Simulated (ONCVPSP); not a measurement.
## Ba: ONCV pseudisation with PBE, fully relativistic reference atom.

```json
{"Element": "Ba (Z = 56)", "Generator": "ONCVPSP 4.0.1", "Type": "optimised norm-conserving Vanderbilt (ONCV)", "Functional": "PBE", "Relativity": "fully relativistic", "Frozen core": "[Kr] 4d10", "Valence charge": "10", "Reference configuration": "5s2 5p6 6s1 (charge +1)", "Partial waves": "5s+6s: rc 2.75 bohr, ncon 4, nbas 9, qcut 5.1 1/bohr, 2 projectors; 5p: rc 2.45 bohr, ncon 4, nbas 9, qcut 6.5 1/bohr, 2 projectors, debl 2.3 Ha; d scattering state at 0.13 Ha: rc 2.10 bohr, ncon 4, nbas 7, qcut 3.8 1/bohr, 2 projectors, debl 1.1 Ha", "Local potential": "polynomial inside 2.00 bohr (lpopt 5, dvloc0 0 Ha)", "Core correction": "Teter function, fcfact 2, rcfact 1.4"}
```

Open shells are filled in proportion to 2j + 1.

In the d channel the program set the typed energies aside and used 0.050, 1.150 Ha (j = l + 1/2; the other j can differ).

(1) Estimate the cutoffs (Ha) at which the residual kinetic energy of the hardest occupied pseudo-wave falls to 1 and 0.1 mHa per electron.

(2) What does a ghost test show?

(3) Which valence shell sets the plane-wave cutoff?

(4) Tests: 5s2 5p6 6s2; 5s2 5p6 6s0; 5s2 5p6 6s1.5; 5s2 5p6 5d0.5 6s1.5. Which has the largest error in its energy relative to the reference configuration, and how large is it?

## Answers

(1) 11 Ha and 14 Ha.

(2) No bound ghost flagged; GHOST(+) flagged for s at 77.2 eV.

(3) 5p: 11 Ha for 1 mHa per electron, against 8 Ha for 5s.

(4) 5s2 5p6 6s0, with -0.7 meV (all-electron minus pseudo) on +9.98 eV.

Cost: the ONCVPSP run behind this took 6.2 s on one thread (processor not recorded).
